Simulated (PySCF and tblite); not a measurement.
C9H11F, numbered as in [CH:1]#[C:2][C@H:3]1[CH2:4][CH2:5][C@@H:6]2[CH2:7][C@:8]2([F:9])[CH2:10]1. Search: ETKDG, MMFF94s, GFN2-xTB, 60 starts; geometries at GFN2-xTB. Weights use PBE0-D3(BJ)/pcSseg-1 energies plus GFN2-xTB zero-point and thermal terms (modes under about 100 cm⁻¹ blended into free rotors). Symmetry numbers and mirror images are counted. Conformers within 2.5 kcal/mol (GFN2-xTB free energy) were kept, 2 at most. GIAO shieldings: PBE0/pcSseg-1. Shifts are against TMS (¹H), TMS (¹³C), CFCl3 (¹⁹F) at the same level. Programs: PySCF with density fitting and tblite.

The 6-ring runs over atoms 3–4–5–6–8–10.

Two conformers hold nearly all the population. I: 6-ring half-chair (ring torsions -52, 20, -4, 18, -49, 68°); δ(H3) = 1.67 ppm. II: 6-ring half-chair (ring torsions 50, -17, 0, -16, 48, -67°); δ(H3) = 2.59 ppm. The average over the ensemble at 298.15 K is 2.05 ppm.

What populations and free-energy difference follow from a two-state model?

p(I) = (2.05 − 2.59)/(1.67 − 2.59) = 0.59, so K = p(II)/p(I) = 0.70 and G(II) − G(I) = −RT ln K = 0.21 kcal/mol. The weights computed directly are 59.0 % and 41.0 %.

For its torsions the set is small; conformers may be missing.

The calculation behind this (21 atoms in its input) needed 56 s on one thread of AMD EPYC 9R45. The host was shared, so the time is rough.
